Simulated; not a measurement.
`C[SiH2][SiH2][SiH2]F`. Total charge 0; spin multiplicity 1. The geometry is a stationary point of PBE0-D4/def2-TZVP. It is one conformer, not always the lowest.

```xyz
14

C     0.463    2.052    0.530
Si   -0.121    0.530    1.454
Si   -1.130   -0.982   -0.023
Si    0.450   -1.652   -1.614
F     1.214   -0.340   -2.159
H     0.967    2.746    1.207
H    -0.381    2.573    0.073
H     1.159    1.774   -0.264
H    -1.085    0.899    2.529
H     1.029   -0.165    2.099
H    -2.291   -0.352   -0.713
H    -1.611   -2.206    0.680
H     1.477   -2.539   -1.006
H    -0.140   -2.339   -2.793
```

Task: What is the dipole moment at B3LYP/def2-TZVPP? (An estimate is asked.)

Result: Computed: 0.66 D, with components (-0.45, 0.05, 0.47) D in this frame, pointing from negative to positive charge.

Task: And with PBE, r2SCAN, ωB97M-V? (Best estimate.)

Result: Computed: PBE 0.58 D, r2SCAN 0.60 D, ωB97M-V 0.64 D.

Task: Give the Mulliken charges with B3LYP, PBE, r2SCAN in def2-TZVPP. (Estimate.)

Result: The calculation gave: 
| atom | B3LYP | PBE | r2SCAN |
| --- | --- | --- | --- |
| C1 | -0.38 | -0.36 | -0.30 |
| Si2 | 0.24 | 0.18 | 0.24 |
| Si3 | 0.07 | 0.03 | 0.08 |
| Si4 | 0.49 | 0.43 | 0.50 |
| F5 | -0.33 | -0.29 | -0.33 |
| H6 | 0.11 | 0.11 | 0.08 |
| H7 | 0.11 | 0.11 | 0.08 |
| H8 | 0.12 | 0.12 | 0.09 |
| H9 | -0.07 | -0.06 | -0.08 |
| H10 | -0.07 | -0.05 | -0.07 |
| H11 | -0.06 | -0.04 | -0.06 |
| H12 | -0.06 | -0.05 | -0.07 |
| H13 | -0.08 | -0.07 | -0.08 |
| H14 | -0.07 | -0.06 | -0.08 |

B3LYP here is the variant with VWN-RPA as its local correlation; programs differ in this.

Wall times of runs on this molecule (14 atoms): PBE0-D4/def2-TZVPP single point, 2.1 s; wB97M-V/def2-TZVPP single point, 8.1 s; PBE0-D4/def2-TZVP relaxation, 36 s. They ran on one NVIDIA H100 GPU, with 2 threads of AMD EPYC 7R13. The hosts and some GPUs were shared, so the times are rough. The program was a development build.
